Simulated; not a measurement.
Start from `[Cl][Zn][Cl]` and change one element to get `[Cl][Mg][Cl]`.

PBE0-D4/def2-TZVP geometries, multiplicity 1.

Outer-core shells of Mg are correlated without core-valence functions. Scalar relativity is left out up to krypton.

| property | `[Cl][Zn][Cl]` |
| --- | --- |
| size of the dipole moment (PBE/def2-TZVPP) / D | 0.00 |
| LUMO energy (B3LYP/def2-TZVPP) / eV | -1.98 |
| HOMO energy (ωB97M-V/def2-TZVPP) / eV | -11.41 |
| size of the dipole moment (B3LYP/def2-TZVPP) / D | 0.00 |
| vertical ionisation energy (CCSD(T)/def2-TZVPP) / eV | 11.78 |
| HOMO–LUMO gap (PBE0/def2-TZVPP) / eV | 7.51 |

Problem. Give the same properties after the change, and the shifts. (Best estimate.)

Solution. The program gave:
| property | `[Cl][Mg][Cl]` | shift |
| --- | --- | --- |
| size of the dipole moment (PBE/def2-TZVPP) / D | 0.01 | 0.01 |
| LUMO energy (B3LYP/def2-TZVPP) / eV | -2.09 | -0.11 |
| HOMO energy (ωB97M-V/def2-TZVPP) / eV | -11.31 | 0.10 |
| size of the dipole moment (B3LYP/def2-TZVPP) / D | 0.01 | 0.01 |
| vertical ionisation energy (CCSD(T)/def2-TZVPP) / eV | 11.68 | -0.10 |
| HOMO–LUMO gap (PBE0/def2-TZVPP) / eV | 7.23 | -0.28 |

With PBE0 the HOMO rises by 0.13 eV and the LUMO falls by 0.15 eV, so the gap narrows by about 0.28 eV. PBE moves the HOMO by 0.12 eV and ωB97M-V by 0.10 eV.

B3LYP here is the variant with VWN-RPA as its local correlation; programs differ in this.

Wall times of runs on species here (3 atoms): PBE0-D4/def2-TZVPP single point (2 runs), 0.85 to 1.1 s each; B97M-V/def2-TZVPP single point (2 runs), 2.3 to 3.2 s each; wB97M-V/def2-TZVPP single point (2 runs), 3.5 to 4 s each; PBE0-D4/def2-TZVP vibrational analysis (2 runs), 5.5 s each. They ran on 2 to 4 threads of Arm Neoverse V2 (where recorded). Some hosts were shared, and the program was a development build.
